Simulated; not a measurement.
The numbers below are computed, except where a source is named.
Neutral oganesson, 118 electrons, occupied as [Rn] 5f14 6d10 7s2 7p5 7d1 (a chosen configuration; the ground configuration is not known).

Code: a radial shooting solver on a logarithmic mesh with Libxc functionals. Model: Dirac Kohn-Sham, LDA (Slater exchange, Perdew-Wang correlation), spin-unpolarised, spherical densities, finite nucleus; open shells are shared between the two j in proportion to 2j + 1; Fermi nuclear charge, rms radius 6.14 fm (estimated from 0.836 A^(1/3) + 0.57 fm).

Energy parts (hartree):
part                        energy
total                  -54814.9403
kinetic                 83722.2520
electron-nucleus      -156854.3698
Hartree                 19075.2245
exchange-correlation     -758.0469

Orbitals (lengths in bohr, moments of r in powers of bohr; <r^-3> diverges for s and p1/2; r(max) is where P^2 peaks):
\begin{tabular}{lrrrrrr}
orbital & occ. & eigenvalue (hartree) & r(max) & <1/r> & <r^-3> & <r^2> \\ \hline
1s1/2 & 2 & -8136.231 & 0.004513 & 214.6 & - & 0.0001160 \\
2s1/2 & 2 & -1699.431 & 0.03108 & 58.83 & - & 0.001627 \\
2p1/2 & 2 & -1667.436 & 0.01923 & 60.76 & - & 0.001008 \\
2p3/2 & 4 & -1125.117 & 0.03247 & 30.63 & 91090 & 0.002155 \\
3s1/2 & 2 & -461.6168 & 0.09053 & 20.21 & - & 0.01092 \\
3p1/2 & 2 & -443.6352 & 0.08146 & 20.56 & - & 0.009377 \\
3p3/2 & 4 & -311.2740 & 0.1069 & 12.58 & 25430 & 0.01536 \\
3d3/2 & 4 & -280.7035 & 0.08035 & 12.47 & 4628 & 0.01116 \\
3d5/2 & 6 & -259.7727 & 0.08635 & 11.44 & 2923 & 0.01265 \\
4s1/2 & 2 & -135.9567 & 0.2011 & 8.504 & - & 0.04913 \\
4p1/2 & 2 & -126.6146 & 0.1945 & 8.520 & - & 0.04703 \\
4p3/2 & 4 & -88.21514 & 0.2406 & 5.817 & 7643 & 0.07074 \\
4d3/2 & 4 & -73.16150 & 0.2266 & 5.652 & 1376 & 0.06645 \\
4d5/2 & 6 & -67.36522 & 0.2379 & 5.279 & 833.7 & 0.07295 \\
4f5/2 & 6 & -47.68792 & 0.1927 & 5.075 & 230.8 & 0.06126 \\
4f7/2 & 8 & -45.95257 & 0.1975 & 4.937 & 206.5 & 0.06406 \\
5s1/2 & 2 & -37.70340 & 0.3978 & 3.939 & - & 0.1862 \\
5p1/2 & 2 & -33.31688 & 0.3987 & 3.866 & - & 0.1901 \\
5p3/2 & 4 & -21.83738 & 0.4832 & 2.819 & 2281 & 0.2806 \\
5d3/2 & 4 & -15.31967 & 0.4949 & 2.624 & 378.3 & 0.3087 \\
5d5/2 & 6 & -13.76759 & 0.5174 & 2.469 & 224.2 & 0.3385 \\
5f5/2 & 6 & -5.94037 & 0.5418 & 2.140 & 49.45 & 0.4238 \\
5f7/2 & 8 & -5.57975 & 0.5533 & 2.083 & 43.56 & 0.4437 \\
6s1/2 & 2 & -8.19632 & 0.7705 & 1.801 & - & 0.7226 \\
6p1/2 & 2 & -6.46652 & 0.7980 & 1.704 & - & 0.7962 \\
6p3/2 & 4 & -3.71950 & 0.9828 & 1.264 & 518.5 & 1.241 \\
6d3/2 & 4 & -1.60783 & 1.117 & 1.041 & 64.94 & 1.791 \\
6d5/2 & 6 & -1.34923 & 1.179 & 0.9707 & 36.69 & 2.031 \\
7s1/2 & 2 & -1.14860 & 1.623 & 0.7382 & - & 3.587 \\
7p1/2 & 1.66667 & -0.68670 & 1.798 & 0.6389 & - & 4.725 \\
7p3/2 & 3.33333 & -0.32236 & 2.390 & 0.4492 & 59.26 & 8.920 \\
7d3/2 & 0.4 & -0.02919 & 4.517 & 0.1963 & 1.378 & 54.31 \\
7d5/2 & 0.6 & -0.02424 & 5.252 & 0.1732 & 0.6417 & 67.85 \\
\end{tabular}

The highest occupied level is 7d5/2 at -0.660 eV. The density falls to 0.001 e/bohr^3 at r = 4.91 bohr. Summed over all electrons, <r^2> = 148.1 bohr^2, which gives a Langevin (diamagnetic) susceptibility term of -117 x 10^-6 cm^3/mol. The electron density at the nucleus is 6.072e+07 e/bohr^3.

Run time: the run behind this took 0.23 s of wall time on one thread (processor not recorded).
